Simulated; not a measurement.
Values are calculated unless marked as measured or tabulated.
Neutral moscovium, 115 electrons, occupied as [Rn] 5f14 6d10 7s2 7p2.5 7d0.5 (fractional occupations, a model configuration). Code: a radial shooting solver on a logarithmic mesh with Libxc functionals. Model: scalar-relativistic Kohn-Sham, BLYP, spin-polarised, spherical densities, finite nucleus; open shells are filled with parallel spins first (spin-orbit coupling, left out, can overturn this in heavy ions); Fermi nuclear charge, rms radius 6.1 fm (estimated from 0.836 A^(1/3) + 0.57 fm).

X-ray form factor f0, the Fourier transform of the density (f0(0) = 115):

sin(theta)/lambda (1/angstrom),f0 (electrons)
0.05,113.001
0.1,109.036
0.15,103.914
0.2,98.462
0.25,93.087
0.3,87.965
0.4,78.752
0.5,70.953
0.6,64.370
0.8,53.923
1,46.089
1.25,38.908
1.5,33.668
2,25.926

Time and hardware: the run behind this needed 0.43 s on one thread (processor not recorded).
